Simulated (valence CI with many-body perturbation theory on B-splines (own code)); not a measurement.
Values are calculated unless marked as measured or tabulated.
# Run record, Rf⁹⁷⁺

Method: relativistic CI+MBPT: five valence electrons over a frozen Dirac-Fock core [He], radial functions for each j: 9 s, 9 p, 8 d, 6 f, 3 g, 1 h, with the one-electron correlation potential Σ1 (screened to all orders), the two-electron term Σ2, the three-electron term Σ3, Breit, model QED; selected single and double excitations, second order for the rest (own B-spline code, finite nucleus).

Command, and the settings that its task file holds:

```sh
python run_cv.py task.json out
```

```
atom Rf  Z=104  mass_number=267  rms_radius_fm=5.9532
core [He]
valence 2s2 2p3
avg = 1
basis = M
breit = 1
cap = 40000
capref = 1200
cscale = 1
de = 0.0
dress = 0
eps = 2e-08
h = 0.27
hh = 1
l2 = 3
lcore = 6
maxit = 60
n2 = 5
natural = 1
nlev = 45
nno = [5, 5, 5, 4, 2, 1]
nroot = 26
nsp = [4, 4, 3, 2, 1, 0]
pt2 = 1
qed = 1
rpa = 1
s1 = 1
s2 = 1
s3 = 1
screen = 1
tol = 2e-05
```

Problem. Roughly how long does this run take on one core of Arm Neoverse V1, and how much memory?

Solution. 2.9 min on 1 thread of Arm Neoverse V1, with other jobs on the host, peak memory 1.2 GiB.

Log. The first blocks belong to the next ion, which gives the ionisation energy. Fields: 2J, parity (1 odd), roots, reference size, generating configurations, candidates as configurations/state functions, variational space P, stored matrix elements, Davidson steps; e2 is the range of second-order energies in hartree. The first line gives the box (bohr), its intervals, the orbitals and the steps of their self-consistent field. Window is the range of levels sought, series limit the energy at which the first omitted orbital would enter, core excitation an estimate of the first excitation out of the core, left out the lowest levels not solved, and shifts from estimates the range by which levels moved from their first estimate, all in cm⁻¹.

```
rmax 0.9 intervals 52 orbitals 63 references ['2s2 2p3', '2s 2p4', '2p5'] scf 2 t 0.4
2J=0 par=0 roots 2 ref 28 generators 3 cand 3355/4621 P 1967/2794 nnz 1e+06 it 4
2J=0 par=0 roots 2 ref 28 generators 3 cand 1414/1855 P 2221/3191 nnz 1.3e+06 it 4
   second order: generators 4 cand 1160/1458 e2 -0.00001 -0.00000
reference levels 591, estimated 344, window 214982591 1/cm; series limit 234986778, core excitation 1036734353
2J=3 par=1 roots 16 ref 100 generators 11 cand 25858/183059 P 2091/7990 nnz 4.9e+06 it 5
2J=3 par=1 roots 16 ref 100 generators 12 cand 25738/188513 P 7380/40000 nnz 7.6e+07 it 7
   second order: generators 16 cand 24574/201133 e2 -0.00617 -0.00104
2J=5 par=1 roots 11 ref 85 generators 8 cand 27291/232426 P 1936/7999 nnz 5.5e+06 it 5
2J=5 par=1 roots 11 ref 85 generators 11 cand 28950/259989 P 6567/40000 nnz 8.1e+07 it 5
   second order: generators 14 cand 28371/292771 e2 -0.00606 -0.00346
2J=1 par=1 roots 12 ref 66 generators 10 cand 24108/104735 P 2862/7999 nnz 4e+06 it 5
2J=1 par=1 roots 12 ref 66 generators 12 cand 24079/111252 P 10505/39997 nnz 6.8e+07 it 5
   second order: generators 17 cand 20941/97761 e2 -0.00138 -0.00018
2J=5 par=0 roots 13 ref 67 generators 10 cand 29055/237749 P 2102/7998 nnz 5.4e+06 it 5
2J=5 par=0 roots 13 ref 67 generators 11 cand 28714/239293 P 6871/39996 nnz 8e+07 it 8
   second order: generators 15 cand 28876/291916 e2 -0.00689 -0.00291
2J=1 par=0 roots 13 ref 56 generators 11 cand 24176/104951 P 2903/8000 nnz 4.2e+06 it 5
2J=1 par=0 roots 13 ref 56 generators 11 cand 22298/99507 P 10647/39989 nnz 6.7e+07 it 8
   second order: generators 16 cand 20086/92057 e2 -0.00149 -0.00016
2J=3 par=0 roots 16 ref 77 generators 10 cand 28152/192912 P 2045/7996 nnz 5.5e+06 it 8
2J=3 par=0 roots 16 ref 77 generators 11 cand 27937/193887 P 7369/39993 nnz 7.5e+07 it 8
   second order: generators 16 cand 28923/225128 e2 -0.00612 -0.00234
2J=7 par=1 roots 6 ref 54 generators 5 cand 19288/180755 P 1903/7989 nnz 5e+06 it 5
2J=7 par=1 roots 6 ref 54 generators 7 cand 21581/212949 P 5843/39997 nnz 9.7e+07 it 5
   second order: generators 9 cand 21061/250863 e2 -0.00265 -0.00096
2J=7 par=0 roots 5 ref 35 generators 4 cand 16771/164729 P 1849/7999 nnz 5.2e+06 it 5
2J=7 par=0 roots 5 ref 35 generators 5 cand 18201/182048 P 5603/39994 nnz 1e+08 it 5
   second order: generators 6 cand 16214/186580 e2 -0.00177 -0.00062
2J=9 par=0 roots 2 ref 16 generators 2 cand 8636/75873 P 1769/8000 nnz 5.8e+06 it 5
2J=9 par=0 roots 2 ref 16 generators 2 cand 7639/70382 P 4295/30959 nnz 9.9e+07 it 5
   second order: generators 3 cand 8426/93538 e2 -0.00007 -0.00003
2J=9 par=1 roots 2 ref 22 generators 2 cand 10159/106168 P 1695/7996 nnz 5.7e+06 it 5
2J=9 par=1 roots 2 ref 22 generators 4 cand 15020/176901 P 5146/39983 nnz 1.4e+08 it 5
   second order: generators 5 cand 14828/182506 e2 -0.00009 -0.00007
left out: unestimated 257394240, estimated 235050755, shifts from estimates -229 to 124
operators 0.2
```

The Davidson iterations converged.

The last digits are not significant, and no measured levels were compared; by estimate large intervals hold to a few tenths of a per cent, small ones and those within an open d or f shell to about a per cent. Among the levels kept, up to 1500 cm⁻¹ of a level comes from second order outside the variational space, and about a tenth of that is noise between levels of different J, which matters for small intervals.

- Valence energy: -7709.827 hartree
- Ionisation energy: 34614 eV (NIST: 34600 ± 400 eV (theoretical))
- Reference configurations for the orbitals: 2s2 2p3, 2s 2p4, 2p5
- Radial orbitals: 63
- Box radius: 0.8601 bohr
- Largest variational space: 40000
- Lowest levels: (2s^2 2p1/2^2 2p3/2) J=3/2 0.0, (2s^2 2p1/2 2p3/2^2) J=3/2 543.9, (2s^2 2p1/2 2p3/2^2) J=5/2 545.0, (2s^2 2p1/2 2p3/2^2) J=1/2 552.3, (2s 2p1/2^2 2p3/2^2) J=5/2 588.2, (2s 2p1/2^2 2p3/2^2) J=1/2 601.3, (2s 2p1/2^2 2p3/2^2) J=3/2 601.5, (2s^2 2p3/2^3) J=3/2 1099.2, (2s 2p1/2 2p3/2^3) J=3/2 [a] 1136.7, (2s 2p1/2 2p3/2^3) J=5/2 1139.7, (2s 2p1/2 2p3/2^3) J=3/2 [b] 1149.3, (2s 2p1/2 2p3/2^3) J=1/2 1149.3, (2p1/2^2 2p3/2^3) J=3/2 1198.3, (2s^2 2p1/2^2 3s) J=1/2 1237.5 Ry

Levels are named by their leading jj configuration (3d3/2^4 stands for four electrons in 3d with j = 3/2), which in mixed levels can hold well under half, so a name can repeat and another be missing. Letters in brackets count levels of one name in rising energy.
